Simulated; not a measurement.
The nuclear charge of the radon ion Rn2+ is varied continuously with 84 electrons held in [Hg] 6p4. All-electron calculation, scalar-relativistic Kohn-Sham, PBEsol, spin-polarised, spherical densities, finite nucleus; open shells are filled with parallel spins first (spin-orbit coupling, left out, can overturn this in heavy ions); Fermi nuclear charge, rms radius 5.6915 fm. Program: a radial shooting solver on a logarithmic mesh with Libxc functionals. By the Hellmann-Feynman theorem dE/dZ = E(electron-nucleus)/Z, the electronic potential at the nucleus (averaged over a nucleus of fixed radius). The scalar-relativistic energy here is not variational (the density holds large components alone), so the two differ by a part that grows with Z.

Z     E (hartree)  E(electron-nucleus)/Z (hartree)  HOMO  e(HOMO) (eV)  <r> HOMO (bohr)
85    -22853.3077                         -673.223    6p       -13.725            2.479
85.1  -22921.4103                         -674.486    6p       -14.699            2.452
85.2  -22989.6426                         -675.750    6p       -15.690            2.425
85.3  -23058.0047                         -677.015    6p       -16.696            2.400
85.4  -23126.4968                         -678.281    6p       -17.717            2.376
85.5  -23195.1189                         -679.548    6p       -18.754            2.352
85.6  -23263.8712                         -680.817    6p       -19.805            2.329
85.7  -23332.7539                         -682.086    6p       -20.871            2.307
85.8  -23401.7670                         -683.356    6p       -21.951            2.286
85.9  -23470.9106                         -684.628    6p       -23.045            2.265
86    -23540.1850                         -685.901    6p       -24.153            2.245
86.1  -23609.5902                         -687.175    6p       -25.275            2.226
86.2  -23679.1263                         -688.450    6p       -26.410            2.207
86.3  -23748.7935                         -689.726    6p       -27.559            2.189
86.4  -23818.5920                         -691.004    6p       -28.722            2.171
86.5  -23888.5218                         -692.282    6p       -29.897            2.153
86.6  -23958.5832                         -693.562    6p       -31.085            2.136
86.7  -24028.7761                         -694.844    6p       -32.287            2.120
86.8  -24099.1009                         -696.126    6p       -33.501            2.103
86.9  -24169.5575                         -697.410    6p       -34.727            2.088
87    -24240.1463                         -698.695    6p       -35.967            2.072

The central difference of E at Z = 86 is -693.398 hartree, to compare with the third column; the second derivative is -13.1 hartree.

Timing: 21 timed runs behind this needed 0.3 to 0.33 s of wall time each (median 0.31 s), on one thread (processor not recorded).
